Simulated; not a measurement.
The seaborgium ion Sg+ inside a hard spherical wall (all orbitals vanish at R), configuration held at [Rn] 5f14 6d3 7s2 and not refilled when levels cross. Calculated with a radial shooting solver on a logarithmic mesh with Libxc functionals: scalar-relativistic Kohn-Sham, PBE, spin-unpolarised, spherical densities, finite nucleus; Fermi nuclear charge, rms radius 5.97 fm (estimated from 0.836 A^(1/3) + 0.57 fm). Eigenvalues in eV, with the zero of energy where the potential of the charges vanishes at infinity; a dash marks a level that is unbound or too diffuse for the functional's potential to be trusted. A positive occupied level is held by the wall or, in an anion where self-interaction has pushed it up, behind a barrier. The pressure on the wall is -dE/dV.

| R (bohr) | E (hartree) | kinetic (hartree) | e(6p) | e(5f) | e(7s) | e(6d) | e(7p, empty) | e(7d, empty) | pressure (GPa) |
|---|---|---|---|---|---|---|---|---|---|
| free | -40454.1159 | 51249.117 | -49.412 | -38.953 | -14.189 | -11.842 | -6.859 | - | 0 |
| 20 | -40454.1159 | 51249.117 | -49.412 | -38.953 | -14.189 | -11.842 | -6.859 | - | < 0.0001 |
| 15 | -40454.1159 | 51249.117 | -49.412 | -38.953 | -14.189 | -11.842 | -6.859 | - | < 0.0001 |
| 10 | -40454.1159 | 51249.118 | -49.410 | -38.951 | -14.188 | -11.840 | -6.839 | -1.476 | 0.000927 |
| 8 | -40454.1151 | 51249.127 | -49.372 | -38.911 | -14.157 | -11.807 | -6.667 | -0.117 | 0.0450 |
| 7 | -40454.1120 | 51249.162 | -49.254 | -38.787 | -14.055 | -11.702 | -6.303 | 1.517 | 0.304 |
| 4 | -40453.6715 | 51251.735 | -44.464 | -33.554 | -7.542 | -6.741 | 6.468 | 28.170 | 103 |
| 2.5 | -40447.7823 | 51278.358 | -23.572 | -10.565 | 44.512 | 22.601 | 84.061 | 135.92 | 4970 |
| 2 | -40434.2661 | 51333.891 | 8.790 | 19.105 | 132.04 | 68.829 | 196.65 | 271.99 | 28900 |

Run times: 9 timed runs behind this took 0.17 to 0.2 s of wall time each (median 0.19 s), on one thread (processor not recorded).
